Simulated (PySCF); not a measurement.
C5H7FO, SMILES C[C@H]1CO/C1=C\F. Atoms are numbered in the order given.

```xyz
14

C     -2.0273    -1.0768     0.0180
C     -1.0705    -0.1003    -0.6505
C     -1.1228     1.3870    -0.2120
O      0.2592     1.3289     0.2252
C      0.3414    -0.0032    -0.1109
C      1.3568    -0.8518     0.0522
F      2.5270    -0.4875     0.6039
H     -2.0021    -0.9656     1.1133
H     -3.0616    -0.9118    -0.3249
H     -1.7569    -2.1172    -0.2213
H     -1.1015    -0.2167    -1.7463
H     -1.8015     1.6023     0.6299
H     -1.2639     2.1333    -1.0093
H      1.3046    -1.8971    -0.2579
```

Geometry: B3LYP-D3(BJ)/def2-SVP. The structure was generated by enumeration; whether it is a known compound was not checked.

Level of theory: PBE/def2-TZVP in PySCF.

ESP charges are fitted to the potential on shells at 1.4 to 2.0 van der Waals radii. Atomic charges (e):

```csv
atom,IAO,Mulliken,ESP fit,meta-Löwdin
C1,-0.43,-0.38,-0.60,-0.35
C2,-0.14,-0.03,0.23,-0.10
C3,-0.06,-0.03,-0.11,-0.01
O4,-0.34,-0.22,-0.20,-0.33
C5,0.15,0.13,0.11,0.14
C6,0.03,-0.06,-0.24,0.04
F7,-0.26,-0.16,-0.08,-0.25
H8,0.15,0.13,0.17,0.12
H9,0.15,0.12,0.15,0.12
H10,0.15,0.12,0.16,0.12
H11,0.15,0.10,0.03,0.12
H12,0.14,0.09,0.11,0.11
H13,0.15,0.10,0.09,0.12
H14,0.15,0.10,0.17,0.13
```

Task: Give the Mayer and Wiberg (Löwdin basis) orders of the bonds. (An estimate is asked for; the answer gives what the named calculation found.)

Result: 
```json
[
 {"bond": "C1–C2", "Mayer": "0.97", "Wiberg": "1.26"},
 {"bond": "C2–C3", "Mayer": "1.05", "Wiberg": "1.12"},
 {"bond": "C3–O4", "Mayer": "1.02", "Wiberg": "1.35"},
 {"bond": "C2–C5", "Mayer": "1.00", "Wiberg": "1.09"},
 {"bond": "O4–C5", "Mayer": "1.12", "Wiberg": "1.52"},
 {"bond": "C5–C6", "Mayer": "1.65", "Wiberg": "1.96"},
 {"bond": "C6–F7", "Mayer": "1.12", "Wiberg": "1.76"},
 {"bond": "C1–H8", "Mayer": "0.96", "Wiberg": "0.90"},
 {"bond": "C1–H9", "Mayer": "0.96", "Wiberg": "0.90"},
 {"bond": "C1–H10", "Mayer": "0.96", "Wiberg": "0.90"},
 {"bond": "C2–H11", "Mayer": "0.92", "Wiberg": "0.80"},
 {"bond": "C3–H12", "Mayer": "0.92", "Wiberg": "0.89"},
 {"bond": "C3–H13", "Mayer": "0.93", "Wiberg": "0.90"},
 {"bond": "C6–H14", "Mayer": "1.01", "Wiberg": "0.87"}
]
```
